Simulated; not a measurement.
All-electron atom: Pu XX in [Xe] 4f14 5d7. Method: scalar-relativistic Kohn-Sham, LDA (Slater exchange, VWN5 correlation), spin-polarised, spherical densities, finite nucleus; open shells are filled with parallel spins first (spin-orbit coupling, left out, can overturn this in heavy ions); Fermi nuclear charge, rms radius 5.8948 fm; computed with a radial shooting solver on a logarithmic mesh with Libxc functionals.

Normalised radial functions P(r) = r R(r), r in bohr:

r,5s up,5d up,5d down
0.001046,0.1694,0.0000,0.0000
0.001362,0.1978,0.0001,0.0001
0.001773,0.2279,0.0001,0.0002
0.002327,0.2590,0.0003,0.0003
0.00303,0.2861,0.0006,0.0006
0.003977,0.3060,0.0012,0.0012
0.005179,0.3105,0.0025,0.0025
0.006798,0.2902,0.0050,0.0050
0.008852,0.2355,0.0099,0.0099
0.01153,0.1371,0.0191,0.0191
0.01513,-0.0128,0.0370,0.0370
0.0197,-0.1920,0.0681,0.0681
0.02586,-0.3696,0.1226,0.1227
0.03367,-0.4630,0.2056,0.2057
0.0442,-0.3869,0.3244,0.3246
0.05755,-0.0976,0.4555,0.4558
0.07494,0.3270,0.5516,0.5518
0.09836,0.6402,0.5201,0.5202
0.1281,0.5002,0.2709,0.2708
0.1681,-0.1631,-0.2028,-0.2033
0.2189,-0.8285,-0.6627,-0.6632
0.2873,-0.7686,-0.7594,-0.7590
0.3741,0.1776,-0.2655,-0.2636
0.4872,1.2422,0.5947,0.5976
0.6395,1.5353,1.2692,1.2694
0.8327,1.0193,1.2833,1.2812
1.093,0.3779,0.7797,0.7801
1.423,0.0770,0.2853,0.2877
1.868,0.0067,0.0528,0.0540
2.432,0.0002,0.0046,0.0048

5s up: eigenvalue -714.01 eV, 4 radial nodes at r = 0.0148, 0.0614, 0.159, 0.359 bohr, <r> = 0.624 bohr, 90 % of the charge inside 0.876 bohr. 5d up: eigenvalue -467.98 eV, 2 radial nodes at r = 0.151, 0.408 bohr, <r> = 0.770 bohr, 90 % of the charge inside 1.10 bohr. 5d down: eigenvalue -464.35 eV, 2 radial nodes at r = 0.151, 0.408 bohr, <r> = 0.770 bohr, 90 % of the charge inside 1.10 bohr.

Time and hardware: the run behind this took 0.28 s of wall time on one thread (processor not recorded).
